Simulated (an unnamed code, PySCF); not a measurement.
Energy difference R1 + R2 → P1, each structure at its B3LYP-D3(BJ)/def2-TZVP stationary point, reached from a drawn start (curvature not checked).
R1, H2O (SMILES O) (charge 0, multiplicity 1):
```csv
atom,x (Å),y (Å),z (Å)
O,0.0000,0.0000,0.3896
H,0.0000,0.7650,-0.1949
H,0.0000,-0.7650,-0.1949
```
P1, Ge2H8O2 (SMILES O.[GeH3][O][GeH3]) (charge 0, multiplicity 1):
```xyz
12

O     -0.09055     0.31612    -0.10771
Ge    -1.54781     0.02722     0.90178
H     -1.24083    -1.10399     1.89892
H     -2.65076    -0.35756    -0.08935
H     -1.87504     1.33351     1.65034
Ge     1.52826     0.85335     0.45484
H      1.36461     2.22442     1.13780
H      2.38242     0.94264    -0.81381
H      2.07427    -0.18461     1.45147
O      0.12507    -1.71525    -2.07425
H      0.03630    -0.96114    -1.46649
H     -0.10583    -1.37470    -2.94344
```
R2, Ge2H6O (SMILES [GeH3][O][GeH3]) (charge 0, multiplicity 1, Z-matrix in Å and degrees):
```
O
Ge 1 1.7832
Ge 1 1.7838 2 128.29
H 2 1.5347 1 105.49 3 180.00
H 3 1.5379 1 107.46 2 -120.18
H 3 1.5379 5 111.11 1 117.29
H 2 1.5423 4 111.40 1 118.45
H 2 1.5423 4 111.40 7 123.11
H 3 1.5438 5 110.69 6 123.42
```

P less R. No zero-point or thermal terms; no spin–orbit coupling. One arrangement of each flexible species, with no search for the lowest. No counterpoise correction.

Cores are frozen in the correlated methods. In cc and def2 sets filled d and f shells under p-block atoms count as core.

The values were computed with the unnamed code (Gaussian basis) for Hartree–Fock, density functionals and correlated methods; PySCF for the D3/D4 terms. All values are computed, each at the level named.

Question: One of these levels gives -17.2 kJ/mol for the reaction energy. Which one is it?
A. PBE-D3(BJ)/def2-TZVPPD
B. BLYP/def2-TZVPPD
C. SCS-MP2/aug-cc-pVQZ

Answer: B, BLYP/def2-TZVPPD. The others give -27.0 (PBE-D3(BJ)/def2-TZVPPD), -21.4 (SCS-MP2/aug-cc-pVQZ)

The unnamed code is a first-principles code.
